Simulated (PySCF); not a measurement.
# ³³S chemical shifts

PySCF calculation with GIAO PBE0/pcSseg-1 shieldings and GFN2-xTB structure; single conformer, relativity neglected, no solvent model, rapidly exchanging positions averaged.

Shieldings were converted by a linear fit to measured shifts: ³³S (scatter 33.3 ppm rms vs sulfate, solution or neat liquid). Occasional misses reach two or three times the rms, and more in compound classes unlike the fitted ones.

(1) Give the ³³S shifts of `FCC1=C[SiH2]S1`, `Clc1nccs1`, `C=C(S[SiH3])C(C)=O`, `CSc1cncn1[SiH3]`, `C=C1[SiH2][C@H](F)S1`.

(2) Order these by ³³S shift, lowest first.
A. Clc1nccs1
B. CC#C[Si@@H](O)SC
C. F[Si@H]1C=CSC1
D. C#C[Si@@H](F)SC
E. F[Si@@H]1CC=CS1

Results:

(1) 
```csv
compound,environment,δ (ppm)
FCC1=C[SiH2]S1,"sulfur bonded to C, Si, in a 4-membered ring",-364
Clc1nccs1,aromatic ring sulfur,-43
C=C(S[SiH3])C(C)=O,"sulfur bonded to C, Si",-410
CSc1cncn1[SiH3],sulfide sulfur,-342
C=C1[SiH2][C@H](F)S1,sulfide sulfur,-66
```

(2) B (-476 ppm, sulfur bonded to C, Si), D (-430 ppm, sulfur bonded to C, Si), E (-341 ppm, sulfur bonded to C, Si, in a 5-membered ring), C (-220 ppm, sulfide sulfur), A (-43 ppm, aromatic ring sulfur).

Time and hardware: 10 timed runs behind this (PBE0/pcSseg-1 NMR shielding; inputs of 8 to 16 atoms) took 8 to 69 s of wall time each (median 29 s), on one thread of various Arm Neoverse and Intel Xeon processors (where recorded). Some hosts were shared with other jobs.
